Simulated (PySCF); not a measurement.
These 3 structures share the formula C6H4F2. Computed with PySCF 2.14.0, PBE0-D3(BJ)/def2-SVP geometry optimisation, gas phase. Energies are electronic, without zero-point or thermal terms, for one conformer each. No frequencies were run at this level. Point groups hold within 0.08 Å.

Problem. Order them by energy at this level, lowest first, and give relative energies in kcal/mol.
A. `[CH:1]#[C:2]/[CH:3]=[C:4](\[F:5])[C:6](=[CH2:7])[F:8]` with C3–C4–C6–C7 180°
B. `Fc1ccccc1F`
C. `FC1=CC=C(F)C=C1`

Solution. C (0.0), B (3.3), A (75.8).

As drawn, the lowest has an aromatic ring, which the highest lacks; the highest has a C≡C bond and a C=C bond outside aromatic rings, which the lowest lacks.

```
           SMILES      E (Eh)  E rel (kcal/mol)  dipole (D)  point group      A, B, C (MHz)
     Fc1ccc(F)cc1  -429.95212               0.0        0.00          D2h   5668, 1428, 1141
       Fc1ccccc1F  -429.94691               3.3        2.28          C2v   3279, 2231, 1327
C#C/C=C(\F)C(=C)F  -429.83133              75.8        0.45           Cs  4850, 1212, 969.6
```

Problem. As an exercise, what shares would exp(−E/RT) give at 1000 K from these electronic energies alone (no entropy, no degeneracies)?

Solution. RT = 1.987 kcal/mol: Fc1ccc(F)cc1 83.8 %, Fc1ccccc1F 16.2 %, C#C/C=C(\F)C(=C)F under 0.1 %.

Time and hardware: 3 timed runs behind this (PBE0-D3(BJ)/def2-SVP geometry optimisation; inputs of 12 atoms) took 24 to 42 s of wall time each, on one thread of Arm Neoverse V2 (where recorded). Some hosts were shared with other jobs.
